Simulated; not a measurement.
Several starts with the same atoms were relaxed. BH2. Multiplicity 2 throughout.

The numbers are results of frozen-core CCSD(T)/def2-TZVP, unrestricted, not measurements.

|  | start | first stationary point | final structure | point group | ΔE (kcal/mol) |
|---|---|---|---|---|---|
| A | bent 90 | minimum | same bonds, bent, 129° | C2v | 0.0 |
| B | bent 120 | minimum | same bonds, bent, 129° | C2v | 0.0 |
| C | bent 150 | minimum | same bonds, bent, 129° | C2v | 0.0 |
| D | linear | first-order saddle (D∞h; linear; against the end: sorted bond angles differing by up to 51°) | same bonds, bent, 129° | C2v | 0.0 |

A symmetric start tends to keep its symmetry and may stop on a saddle point; such points were followed down their imaginary modes. ΔE is the electronic energy of the final structure above the lowest one found. Bonds are judged by distance (1.2 times the sum of covalent radii, 1.32 for bridging hydrogen, 1.5 where pieces are held stiffly; atoms across a flat four-ring of two O, N, S or halogen bridges, and doubly bridged s-block atoms, are not joined). An optimiser finds the nearest stationary point, so a lower structure may exist.
D: Runs at its linear first point give bends that are not degenerate, as for one component of a Π or Δ state.
